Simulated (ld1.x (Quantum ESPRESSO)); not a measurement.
## Wu–Cohen TM dataset for Pa, scalar-relativistic all-electron reference.

protactinium, norm-conserving Troullier–Martins (Kleinman–Bylander form), made with ld1.x (Quantum ESPRESSO) 7.5 (Wu–Cohen, scalar-relativistic). Core [Xe] 4f14 5d10 6s2, reference 5f2 6p6 6d1 7s2 7p0. Waves: 7s (bound): rc 2.75 bohr; 6d (bound): rc 2.65 bohr; 5f (bound): rc 2.20 bohr; 6p (bound): rc 2.45 bohr. Local part: the p channel. Core correction: a·sin(br)/r model core, default radius (core density twice the valence density).

All-electron outer shells of the reference configuration (Wu–Cohen, scalar-relativistic, ld1.x):

| shell | level (eV) | outermost node (bohr) | outermost maximum (bohr) |
| --- | --- | --- | --- |
| 5d | -93.06 | 0.43 | 0.82 |
| 6s | -45.70 | 0.80 | 1.39 |
| 6p | -22.39 | 0.91 | 1.65 |
| 7s | -4.20 | 1.79 | 3.54 |
| 6d | -2.39 | 1.10 | 2.46 |
| 5f | -2.34 | 0.45 | 1.11 |
| 7p | -1.12 | 2.27 | 4.96 |

(1) Estimate the cutoffs (Ry, on a coarse ladder) from which the occupation-weighted sum of valence levels, in a spherical-Bessel basis at the reference potential, stays within 10 and 1 mRy of its value at 400 Ry.

(2) What does a ghost test show?

(3) Which valence shell sets the plane-wave cutoff?

Answers

(1) 60 Ry and 70 Ry.

(2) Ghost state, extra bound levels that the all-electron valence spectrum of the same l lacks: s at -6.3 eV. A true bound ghost makes a file unfit for plane-wave use.

(3) 5f: its level needs 70 Ry to come within 1 mRy, against 21 Ry for 6p.

Its largest configuration-test error is -28 meV (5f2 6p6 6d0 7s0 7p0). 2 of 7 tests not solved or not reliable. Not counted: 5f2 6p6 6d0 7s2 7p1 (solver errors, printed error -1.9 eV); 5f2 6p6 6d1 7s1 7p1 (solver errors, printed error -1.7 eV).

Time and hardware: the calculation behind this took 2.2 s of wall time on one thread (processor not recorded).
